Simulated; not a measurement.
C2H6F2Si, SMILES `C[Si](C)(F)F`, relaxed with RKS PBE-D4/def2-SVP from a rough embedded geometry. The force threshold is 0.03 eV/Å; the program also tests the step.

Charge 0, multiplicity 1.

Start:

```xyz
11

C    -1.279   -0.058   -0.846
Si    0.488    0.041   -0.485
C     0.800   -0.039    1.300
F     1.295   -1.163   -1.148
F     1.106    1.403   -1.065
H    -1.849    0.815   -0.462
H    -1.737   -0.952   -0.524
H    -1.423    0.034   -1.973
H     0.313    0.838    1.875
H     1.874    0.031    1.558
H     0.411   -0.950    1.772
```

```csv
step,energy (eV),largest force (eV/Å),largest move (Å)
1,-15466.6276,2.706,0.000
2,-15466.8445,0.835,0.063
3,-15466.8850,0.253,0.045
4,-15466.8919,0.115,0.035
5,-15466.8923,0.004,0.005
```

End:

```xyz
11

C    -1.319   -0.033   -0.920
Si    0.480    0.048   -0.449
C     0.830   -0.016    1.378
F     1.275   -1.182   -1.183
F     1.126    1.422   -1.064
H    -1.881    0.815   -0.478
H    -1.780   -0.975   -0.561
H    -1.442    0.012   -2.021
H     0.345    0.831    1.904
H     1.920    0.037    1.574
H     0.447   -0.958    1.820
```

Hardware: 4 threads of an Arm Neoverse V2 on a shared host. Wall time 6 s, peak host memory 0.15 GiB.
